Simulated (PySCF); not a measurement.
Species: Nb(C5H4Me)2(CN)2, C14H14N2Nb (doublet state).
Geometry (PBE0-D3(BJ)/def2-SVP, Å), atoms numbered from 1 in this order:
```
atom  x, y, z in Å
Nb1    0.098    0.287   -0.133
C2     0.478    0.405    2.246
C3     1.836    0.474    2.859
C4    -0.355    1.507    1.881
C5    -1.584    0.999    1.399
C6    -1.530   -0.423    1.470
C7    -0.271   -0.784    1.997
H8     2.435   -0.402    2.575
H9     1.751    0.496    3.957
H10    2.371    1.374    2.529
H11   -0.073    2.556    1.949
H12   -2.424    1.591    1.039
H13   -2.319   -1.114    1.175
H14    0.088   -1.797    2.167
C15   -0.759   -0.923   -2.007
C16   -1.001   -2.396   -1.971
C17   -1.677    0.114   -1.679
C18   -1.054    1.374   -1.913
C19    0.248    1.122   -2.405
C20    0.439   -0.279   -2.446
H21   -0.102   -2.931   -1.633
H22   -1.262   -2.765   -2.976
H23   -1.831   -2.651   -1.297
H24   -2.697   -0.038   -1.327
H25   -1.498    2.357   -1.758
H26    0.989    1.874   -2.667
H27    1.352   -0.788   -2.750
C28    1.723    1.695   -0.115
N29    2.570    2.497   -0.071
C30    1.577   -1.271   -0.071
N31    2.318   -2.172   -0.029
```

Computed with PBE0-D3(BJ)/def2-SVP geometry optimisation, gas phase, def2 core potentials past Kr (PySCF 2.14.0).

(1) Which atoms are bound to Nb1, and at what distances?

(2) List the angles at Nb1, the widest 15.

(3) Describe the arrangement about Nb1 in numbers.

(4) What are the other bond lengths?

(5) Give some angles away from the centre.

(6) What are the rotational constants (commonest isotopes, rigid rotor)?

## Answers

(1) 12 atoms: C30 2.150 Å, C28 2.150 Å, C17 2.360 Å, C18 2.383 Å, C5 2.383 Å, C15 2.390 Å, C6 2.392 Å, C4 2.397 Å, C20 2.406 Å, C2 2.412 Å, C7 2.413 Å, C19 2.426 Å. The nearest atom not counted as bound is H24, at 3.06 Å.

(2) 
```
      angle  degrees  distance of the outer atoms (Å)
 C7–Nb1–C19    171.7                             4.83
 C4–Nb1–C20    162.6                             4.75
 C2–Nb1–C20    159.6                             4.74
 C2–Nb1–C19    153.8                             4.71
 C2–Nb1–C15    148.7                             4.62
 C4–Nb1–C15    148.1                             4.60
 C2–Nb1–C18    142.3                             4.54
 C5–Nb1–C20    142.0                             4.53
 C7–Nb1–C18    142.0                             4.53
 C6–Nb1–C19    140.5                             4.54
 C2–Nb1–C17    140.2                             4.49
 C7–Nb1–C20    140.0                             4.53
 C6–Nb1–C28    134.7                             4.19
C18–Nb1–C30    133.2                             4.16
 C5–Nb1–C30    133.1                             4.16
```

(3) Angles from 34.1° to 171.7°. Some of the bound atoms are bonded to each other. The Nb–C distances aren't all alike: 2.150 to 2.426 Å.

(4) C2–C3, C15–C16 1.492 Å; C2–C4 and 3 like bonds 1.427 Å; C4–C5, C6–C7, C19–C20 1.414 Å; C5–C6 1.424 Å; C17–C18 1.426 Å; C18–C19 1.415 Å; C28–N29, C30–N31 1.167 Å. (A selection.)

(5) Nb1–C2–C3 123.4°, Nb1–C2–C4 72.1°, Nb1–C2–C7 72.8°, C3–C2–C4 126.9°, C3–C2–C7 126.1°, C4–C2–C7 106.9°, Nb1–C4–C2 73.3°, Nb1–C4–C5 72.3°, C2–C4–C5 108.5°, Nb1–C5–C4 73.3°.

(6) A = 629.6, B = 444.4, C = 431.8 MHz: an asymmetric top.

Point group: C1 (no symmetry element, even within 0.4 Å). Charge 0, doublet. ⟨S²⟩ = 0.760 (exact for a doublet: 0.75). Not checked by PBE0-D3(BJ)/def2-SVP frequencies.

On one thread, Arm Neoverse V2 (aarch64), shared host, this took 68 min and 2.0 GiB of memory at its peak. These figures are those of the optimisation.
